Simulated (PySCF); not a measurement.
# LrH3(H2O): from a saddle point downhill

PySCF 2.14.0, RKS PBE0, Lr Stuttgart RSC 1997 with ECP60, H def2-SVP, O def2-SVP; non-relativistic Hamiltonian with scalar-relativistic core potentials where named; density fitting; no spin-orbit coupling. Relaxed within the symmetry of its start, the geometry (Cs) is

```xyz
7

Lr    0.0829   -0.0884    0.0884
H     1.0304    1.3999    0.9723
H    -0.9807   -1.2594    1.2594
H     1.0304   -0.9723   -1.3999
O    -1.2638    1.2876   -1.2876
H    -1.2969    2.2439   -1.1423
H    -1.2969    1.1423   -2.2439
```

and its lowest harmonic modes are -79, 138, 193, 241, 326, 358 cm⁻¹ (negative: unstable). It was moved along the lowest mode and relaxed again.

**Question.** Where does it end, and how much lower?

**Answer.** In C1, 0.002 eV lower, after 5 steps:
```xyz
7

Lr    0.0828   -0.0954    0.0843
H     0.8406    1.5530    0.8687
H    -0.9848   -1.2313    1.2864
H     1.2134   -1.0357   -1.2248
O    -1.2520    1.2949   -1.2793
H    -1.0896    2.2355   -1.1103
H    -1.5050    1.2037   -2.2076
```

**Question.** How do the contacts change?

**Answer.** 
```csv
contact,saddle (Å),end (Å)
Lr1–H2 (H),1.973,1.977
Lr1–H3 (H),1.968,1.968
Lr1–H4 (H),1.973,1.969
Lr1–O5 (H2O),2.367,2.361
```


No frequency check is given for the end.

No other spin state of this charge was computed.

State: singlet.

Run times: 3 timed runs behind this (inputs of 7 atoms) needed 49 s to 3.5 min of wall time each, on 2 threads of Intel Xeon Platinum 8488C (Sapphire Rapids). The hosts were shared with other jobs, which can slow a run.
